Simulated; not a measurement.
Start from `OC1N[B]1[GeH3]` and change one atom or group to get `OC1BN1`.

PBE0-D4/def2-TZVP geometries, multiplicity 1. Each molecule was computed in one conformer, which needn't be the lowest.

Scalar relativity is left out up to krypton.

```
                                          property  `OC1N[B]1[GeH3]`
size of the dipole moment (ωB97M-V/def2-TZVPP) / D              1.42
    size of the dipole moment (PBE/def2-TZVPP) / D              1.35
               HOMO energy (B3LYP/def2-TZVPP) / eV             -6.96
             LUMO energy (ωB97M-V/def2-TZVPP) / eV              1.18
                 HOMO energy (PBE/def2-TZVPP) / eV             -5.83
               LUMO energy (B3LYP/def2-TZVPP) / eV             -0.95
```

Give the same properties after the change, and the shifts. (Estimate.)

The program gave:
| property | `OC1BN1` | shift |
| --- | --- | --- |
| size of the dipole moment (ωB97M-V/def2-TZVPP) / D | 2.47 | 1.05 |
| size of the dipole moment (PBE/def2-TZVPP) / D | 2.49 | 1.14 |
| HOMO energy (B3LYP/def2-TZVPP) / eV | -7.28 | -0.32 |
| LUMO energy (ωB97M-V/def2-TZVPP) / eV | 1.97 | 0.79 |
| HOMO energy (PBE/def2-TZVPP) / eV | -6.09 | -0.26 |
| LUMO energy (B3LYP/def2-TZVPP) / eV | -0.14 | 0.81 |

With PBE0 the HOMO falls by 0.33 eV and the LUMO rises by 0.86 eV, so the gap widens by about 1.19 eV. PBE moves the HOMO by -0.26 eV and ωB97M-V by -0.40 eV. Dipoles are sizes alone; their direction can turn.

B3LYP here is the variant with VWN-RPA as its local correlation; programs differ in this.

Positive LUMOs are unbound, so they and the gaps depend on the basis.

Wall times of runs on species here (8 to 11 atoms): PBE0-D4/def2-TZVPP single point (2 runs), 1.7 to 2.8 s each on 2 to 4 threads; B97M-V/def2-TZVPP single point, 6.5 s on 2 threads; wB97M-V/def2-TZVPP single point (2 runs), 7 to 11 s each on 2 to 4 threads; PBE0-D4/def2-TZVP relaxation (2 runs), 15 to 42 s each on 2 to 4 threads; PBE0-D4/def2-TZVP vibrational analysis, 66 s on 2 threads. The processor was Arm Neoverse V2. The hosts were shared with other jobs. The program was a development build.
